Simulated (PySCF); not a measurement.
Compound: PdCpBr(PH3), C5H8BrPPd (singlet state).
Geometry (PBE0-D3(BJ)/def2-SVP, Å), atoms numbered from 1 in this order:
```
atom  x, y, z in Å
Pd1    0.2586   -0.0568   -0.5977
C2    -0.8180   -0.2991    1.3360
C3    -0.2043    1.0130    1.4935
C4     1.1688    0.8362    1.4380
C5     1.4284   -0.5901    1.2828
C6     0.2071   -1.2889    1.3642
H7    -1.8896   -0.4955    1.3771
H8    -0.7384    1.9585    1.5721
H9     1.9302    1.6145    1.4528
H10    2.4193   -1.0371    1.2059
H11    0.0714   -2.3678    1.3264
Br12   1.9707   -0.0567   -2.3367
P13   -1.1561    0.1415   -2.3090
H14   -0.9878    1.2607   -3.1595
H15   -2.5616    0.2265   -2.1053
H16   -1.1332   -0.8928   -3.2743
```

Computed at PBE0/pcSseg-1 (def2-TZVP on Pd) (PySCF, non-relativistic but for the core potentials past Kr), with Q(79Br) = 0.313 b: Br12, 79Br (I = 3/2): χzz = 362.5 MHz, η = 0.072.

Q: Find the zero-field quadrupole resonance frequencies of 79Br at Br12.

A: From ν = (|χ|/2)√(1 + η²/3): ν = 181.4 MHz (bromine bonded to Pd). For 81Br the ratio of quadrupole moments, 0.8354, gives 151.5 MHz.

In a crystal, neighbours and librations shift these lines. Geometry: PBE0-D3(BJ)/def2-SVP; no solvent, vibrations or thermal averaging. Atoms past krypton carry effective core potentials; spin–orbit coupling is left out. The calculation is non-relativistic apart from the core potentials, for bromine too. These gradients aren't converged with respect to the basis.

These values come from a run that also computed NMR shieldings. On an Arm Neoverse N1 with one thread, no GPU, shared host with 64 logical CPUs at a one-minute load of 51, this took 2.2 min of wall time (with the writing of density and orbital grids) and 1.3 GiB of memory at its peak.
